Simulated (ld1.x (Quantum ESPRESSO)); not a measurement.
## Scattering properties, TM potential for protactinium (Pa)

```
Element                 : Pa
Generator               : ld1.x (Quantum ESPRESSO) 7.5
Type                    : norm-conserving Troullier–Martins (Kleinman–Bylander form)
Functional              : PBEsol
Relativity              : scalar-relativistic
Frozen core             : [Xe] 4f14 5d10 6s2
Valence charge          : 11
Reference configuration : 5f3 6p6 6d0 7s2 7p0
Partial waves           : 7s (bound): rc 2.36 bohr; 6p (bound): rc 1.58 bohr; 6d (bound, empty): rc 3.16 bohr; 5f (bound): rc 0.94 bohr
Local potential         : the f channel
Core correction         : a·sin(br)/r model core, default radius (core density twice the valence density)
```

The phase is arctan(r·u′/u) with u = r·R(r), unwrapped; energies in Ry, scanned from -4 to 5 Ry. A pole is an energy at which the radial function vanishes at the test radius. The pseudo phase is shifted by a multiple of π to meet the all-electron one at the reference energy, and phase errors are pseudo minus all-electron; the curves can meet again beyond the range given. Levels narrower than the energy grid can be missing from the lists of poles.

For each channel, where are the poles, and over which energies does the pseudopotential scatter like the atom?

```csv
channel,radius (bohr),reference energy (Ry),"poles, all-electron","poles, pseudo",unbroken range about the reference energy with phases within 0.05 rad,phase error 1 Ry above the reference energy (rad)
s,3.43,-0.28,"-3.18, 1.55","0.12, 1.92",-3.0 to -0.1,-3.067
p,3.43,-1.53,"-1.40, 2.93","-1.40, 2.58",below 0.4,-0.003
d,3.43,-0.13,0.59,"0.58, 4.40",below 1.8,-0.005
f,3.43,-0.02,"0.09, 3.11","0.09, 3.10",the whole range,-0.000
```

Note: ghost states, extra bound levels that the all-electron valence spectrum of the same l lacks: p at -346.9 eV, s at -291.8 eV, d at -98.1 eV, s at -65.7 eV. A true bound ghost makes a file unfit for plane-wave use.

Phases in the f channel:

```
E (Ry)  all-electron  pseudo
 -4.00         1.431   1.432
 -3.52         1.423   1.423
 -3.04         1.413   1.413
 -2.56         1.401   1.401
 -2.08         1.385   1.385
 -1.60         1.363   1.363
 -1.12         1.330   1.330
 -0.64         1.267   1.267
 -0.16         0.887   0.888
  0.32        -1.798  -1.798
  0.80        -2.044  -2.044
  1.28        -2.794  -2.795
  1.76        -4.181  -4.182
  2.24        -4.526  -4.527
  2.72        -4.651  -4.652
  3.20        -4.724  -4.725
  3.68        -4.786  -4.787
  4.16        -4.857  -4.860
  4.64        -4.981  -4.990
```

Time and hardware: the calculation behind this took 4.4 s of wall time on one thread (processor not recorded).
